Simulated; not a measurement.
Gas-phase electronic energies from the program, PBE0-D4/def2-TZVP geometries. CCSD(T)/CBS adds triple-zeta CCSD(T) − MP2 to the extrapolated MP2 energy (def2 sets, frozen cores). Functionals use def2-TZVPP. B3LYP here is the variant with VWN-RPA as its local correlation; programs differ in this. For V outer-core shells are correlated without core-valence functions, which leaves a few kJ/mol of doubt a bond. Scalar relativity is left out up to krypton. Each species was taken in one conformer, which may not be the lowest.

`CB1[SiH2]C[SiH2]1` + `[NH]=[V]([NH2])([NH2])[NH2]` → `C[N]=[V]([NH2])([NH2])[NH2]` + `B1[SiH2]C[SiH2]1`  (substitution at a C–B bond)

`CB1[SiH2]C[SiH2]1`:

Z-matrix (Å, degrees):
```
Si
B 1 2.040
Si 1 2.713 2 48.3
C 1 1.900 2 89.1 3 -19.6
H 1 1.495 2 108.9 3 91.0
H 1 1.494 2 123.5 3 -141.3
C 2 1.542 1 138.4 3 179.5
H 3 1.495 1 103.1 2 103.7
H 3 1.494 1 148.6 2 -87.8
H 4 1.089 1 118.6 2 144.7
H 4 1.095 1 109.4 2 -90.1
H 7 1.105 2 102.6 1 90.7
H 7 1.092 2 115.7 1 -23.9
H 7 1.092 2 115.6 1 -154.8
```

`[NH]=[V]([NH2])([NH2])[NH2]`:

```xyz
12

N    -0.782    0.158   -1.617
V    -0.106    0.013   -0.148
N    -0.690    1.450    0.833
N     1.752    0.085   -0.076
N    -0.555   -1.658    0.464
H    -0.787    0.278   -2.622
H    -1.386    2.119    0.543
H    -0.480    1.542    1.817
H     2.316   -0.690   -0.398
H     2.246    0.956   -0.216
H    -1.191   -2.298    0.017
H    -0.336   -1.955    1.405
```

`C[N]=[V]([NH2])([NH2])[NH2]`:

Cartesian coordinates in Å:
```
C -1.627 1.801 -0.040
N -0.681 0.753 -0.017
V 0.401 -0.444 0.010
N 1.781 0.001 -1.140
N -0.442 -1.995 -0.545
N 1.023 -0.620 1.744
H -2.644 1.408 -0.157
H -1.593 2.381 0.890
H -1.432 2.487 -0.874
H 1.958 0.917 -1.522
H 2.221 -0.709 -1.711
H -0.222 -2.881 -0.110
H -1.333 -2.046 -1.014
H 1.996 -0.831 1.920
H 0.596 -0.222 2.566
```

`B1[SiH2]C[SiH2]1`:

```xyz
11

B    -0.277    1.417    0.688
Si   -0.315    0.614   -1.174
C    -0.191   -1.118   -0.401
Si    0.512   -0.379    1.203
H    -0.644    2.410    1.231
H     0.973    0.962   -1.847
H    -1.424    0.843   -2.145
H     0.385   -1.883   -0.920
H    -1.197   -1.508   -0.213
H     0.182   -1.086    2.475
H     1.999   -0.271    1.103
```

| level | ΔE (kcal/mol) | difference from CCSD(T)/CBS |
| --- | --- | --- |
| PBE-D4 | 14.0 | 1.1 |
| r2SCAN-D4 | 14.3 | 1.4 |
| PBE0-D4 | 14.0 | 1.1 |
| B3LYP-D4 | 13.3 | 0.4 |
| ωB97X-V | 13.4 | 0.5 |
| ωB97M-V | 14.8 | 1.9 |
| B2PLYP | 11.3 | -1.6 |
| PBE | 13.9 | 1.0 |
| r2SCAN | 14.3 | 1.4 |
| PBE0 | 13.8 | 0.9 |
| B3LYP | 13.0 | 0.1 |
| HF/def2-TZVPP | 12.3 | -0.6 |
| MP2/def2-TZVPP | 7.5 | -5.4 |
| SCS-MP2/def2-TZVPP | 7.7 | -5.2 |
| CCSD/def2-TZVPP | 13.0 | 0.1 |
| CCSD(T)/def2-TZVPP | 12.8 | -0.1 |
| HF/def2-QZVPP | 12.3 | -0.6 |
| MP2/def2-QZVPP | 7.6 | -5.3 |
| SCS-MP2/def2-QZVPP | 7.9 | -5.0 |
| HF/CBS(def2) | 12.3 | -0.6 |
| MP2/CBS(def2) | 7.7 | -5.2 |
| CCSD/CBS(def2) | 13.1 | 0.2 |
| CCSD(T)/CBS | 12.9 | 0 |

Largest T1 diagnostic among the species: 0.032, so the coupled-cluster value is less sure than usual.

CCSD(T)/CBS has its own doubt, a few kJ/mol and more with outer-core shells, so smaller differences from it don't rank the levels.

Wall times of runs on species here (11 to 15 atoms): PBE-D4/def2-TZVPP single point (4 runs), 1.9 to 8 s each on 2 to 4 threads, plus one NVIDIA H100 GPU for one of the runs; r2SCAN-D4/def2-TZVPP single point (4 runs), 2.9 to 13 s each on 2 to 4 threads, plus one NVIDIA H100 GPU for one of the runs; wB97X-V/def2-TZVPP single point (4 runs), 2.5 to 22 s each on 2 to 4 threads, plus one NVIDIA H100 GPU for one of the runs; wB97M-V/def2-TZVPP single point (4 runs), 8 to 33 s each on 2 to 4 threads, plus one NVIDIA H100 GPU for one of the runs; PBE0-D4/def2-TZVP relaxation (4 runs), 16 to 96 s each on 2 to 4 threads, plus one NVIDIA H100 GPU for 2 of the runs; CCSD(T)/def2-TZVPP single point (4 runs), 13 s to 16 min each on 2 to 4 threads, plus one NVIDIA H100 GPU for 2 of the runs. They ran on various AMD EPYC and Arm Neoverse processors (where recorded). Some hosts and some GPUs were shared, and the program was a development build.
